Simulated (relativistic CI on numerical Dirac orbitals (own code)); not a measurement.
Computed by Dirac-Coulomb-Breit CI, orbitals from a KLI potential per configuration, model QED (radiative potential, 1s self-energy scaled to tabulated hydrogen-like ionisation energies up to Z = 110 and extrapolated), unscaled Slater integrals (own radial code, finite nucleus).

The strongest absorption lines from the ground level of an ion, among the configurations computed and to levels below about 4940 eV (vacuum wavelength in Å, gf): 7.1333 (0.0021), 7.1539 (0.0021), 10.262 (1.6), 10.425 (0.011), 10.465 (1.8), 10.728 (0.014), 10.982 (0.0022), 11.040 (0.44).

Problem. Which ion is it?
A. Bh83+
B. Fl88+
C. Fl90+
D. Fm76+

Solution. C. Fl90+ has 24 electrons and the ground level 3s2.3p6.3d6 3F_4; the strongest line goes to 3s2.3p5.3d7 3F°_4. The pattern of lines fixes the number of electrons, and along that sequence the line energies rise steadily with the charge (about as its square where n changes within one kind of shell, about linearly where n is kept but much faster in heavy ions where fine structure, which grows about as Z⁴, sets the gap, and irregularly where shells cross), which fixes Z. Configurations outside the model, such as inner-shell arrays, can give stronger lines. At this charge energies of transitions that change n are usually good to better than 1 %, and those within a shell (Δn = 0) to a few per cent.

LS names give the leading component of a level, which can be under half, so a name can repeat, a term be missing and a line seem to break the LS rules.

The calculation behind this took 1.9 s of wall time on one thread (processor not recorded).
